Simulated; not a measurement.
Isomers of C$_{2}$H$_{5}$AlFN, relaxed with PBE0-D4/def2-TZVP; electronic energies, one conformer each and not always the lowest. Functionals use def2-TZVPP; CBS adds triple-zeta CCSD(T) − MP2 to the MP2 limit of def2-TZVPP and def2-QZVPP.

(1) Order them by energy at frozen-core CCSD(T)/CBS, lowest first. (Best estimate.)
A. `C=C(F)[NH][AlH2]`
B. `FC[N]1[CH2][AlH]1`
C. `C[C]1(F)[NH][AlH]1`
D. `N[CH]1[CH2][Al]1[F]`

(2) How do B2PLYP, PBE0-D4, ωB97M-V, B3LYP-D4 place them (kcal/mol, against `N[CH]1[CH2][Al]1[F]`)? (Best estimate.)

Answers

(1) D (0.0 kcal/mol), A (4.2 kcal/mol), C (26.2 kcal/mol), B (35.9 kcal/mol).

(2) The program gave:
| isomer | B2PLYP | PBE0-D4 | ωB97M-V | B3LYP-D4 |
| --- | --- | --- | --- | --- |
| `FC[N]1[CH2][AlH]1` | 34.2 | 33.9 | 33.5 | 33.0 |
| `C=C(F)[NH][AlH2]` | 1.2 | 2.9 | 1.0 | -1.1 |
| `C[C]1(F)[NH][AlH]1` | 25.6 | 24.5 | 23.9 | 24.3 |

B3LYP here is the variant with VWN-RPA as its local correlation; programs differ in this.

Wall times of runs on species here (10 atoms): PBE0-D4/def2-TZVPP single point (4 runs), 1.9 to 2.2 s each; CCSD(T)/def2-TZVPP single point (4 runs), 72 to 93 s each. They ran on 4 threads of Arm Neoverse V2. The hosts were shared with other jobs. The program was a development build.
